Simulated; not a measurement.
Si II, configuration [Ne] 3s2 3p1.

Calculated with a radial shooting solver on a logarithmic mesh with Libxc functionals: scalar-relativistic Kohn-Sham, r2SCAN, spin-unpolarised, spherical densities, finite nucleus; meta-GGA in the generalised Kohn-Sham scheme; Fermi nuclear charge, rms radius 3.1224 fm.

Energy parts (Ry):
total: -579.31654
kinetic: 580.80570
electron-nucleus: -1374.21480
Hartree: 255.15783
exchange-correlation: -41.06526

Orbitals (lengths in bohr, moments of r in powers of bohr; r(max) is where P^2 peaks):
orbital,occ.,eigenvalue (Ry),r(max)
1s,2,-132.8119,0.07263
2s,2,-11.25103,0.4536
2p,6,-7.88268,0.3884
3s,2,-1.42287,1.758
3p,1,-0.85124,2.028

The highest occupied level is 3p at -11.582 eV. For comparison, the ionisation energy in NIST's Atomic Spectra Database is 16.346 eV (measured). In exact Kohn-Sham theory the highest level is minus the ionisation energy, but local and semilocal functionals leave it too shallow, through self-interaction and a potential that decays too fast; potentials with the right tail come closer. Summed over all electrons, <r^2> = 19.88 bohr^2, which gives a Langevin (diamagnetic) susceptibility term of -15.7 x 10^-6 cm^3/mol. The density falls to 0.001 e/bohr^3 at r = 3.93 bohr. The electron density at the nucleus is 1911 e/bohr^3 (large components only).

Beside tabulated values, note that spin-unpolarised runs miss the spin-polarisation part of the exchange energy of open shells.

Time and hardware: the run behind this took 0.07 s (wall time) on one thread (processor not recorded).
